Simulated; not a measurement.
Consider the cleavage of the Zn–Si bond: `[SiH3][Zn][Cl]` + CH₃SH → `C[S][Zn][Cl]` + SiH₄.

Isolated molecules relaxed with PBE0-D4/def2-TZVP; ΔE leaves out vibrations. CBS: MP2 limit from def2 TZ/QZ plus the TZ coupled-cluster correction, frozen cores. This one scheme is used for every species. DFT in def2-TZVPP. B3LYP here is the variant with VWN-RPA as its local correlation; programs differ in this. Scalar relativity is left out up to krypton. Each species was taken in one conformer, which may not be the lowest.

Q: Is it downhill or uphill in electronic energy at CCSD(T)/CBS, and by how much? (Best estimate.)

A: the program gave: Downhill: ΔE = -11.3 kcal/mol.

Q: What do these levels give: BLYP-D4, PBE0, B3LYP, RPA@PBE/def2-TZVPP, CCSD/def2-SVP, HF/CBS(def2)? (Estimate.)

A: the program gave: BLYP-D4 -9.2, PBE0 -8.4, B3LYP -9.1, RPA@PBE/def2-TZVPP -10.2, CCSD/def2-SVP -9.8, HF/CBS(def2) -13.6 kcal/mol.

Q: What do rigid-rotor, harmonic-oscillator terms from PBE0-D4/def2-TZVP frequencies (298.15 K, 1 bar) make of the CCSD(T)/CBS value? (Best estimate.)

A: Computed: ΔZPE = -0.3 kcal/mol, ΔH = -11.4 kcal/mol, ΔS = -13 J/(mol·K), ΔG = -10.5 kcal/mol.

Largest T1 diagnostic among the species: 0.014.

At CCSD(T), def2-SVP lies +1.6 kcal/mol from the extrapolated value and def2-TZVPP +0.7 kcal/mol. Leaving LDA and LC-ωPBE aside and taking each functional with its dispersion term where it has one, the values, not all of them listed here, spread over 3.2 kcal/mol, from BHLYP-D4 to PBE-D4.

Wall-clock times of runs on species here (5 to 7 atoms): CCSD(T)/def2-SVP single point (2 runs), 0.15 to 0.2 s each; CCSD(T)/def2-TZVPP single point (2 runs), 1 to 1.4 s each; BHLYP-D4/def2-TZVPP single point (4 runs), 0.4 to 3.4 s each; PBE0-D4/def2-TZVP vibrational analysis (4 runs), 7.5 to 77 s each. They ran on 2 to 4 threads of Arm Neoverse V2 or Intel Xeon 6975P-C (where recorded). Some hosts were shared with other jobs. The program was a development build.
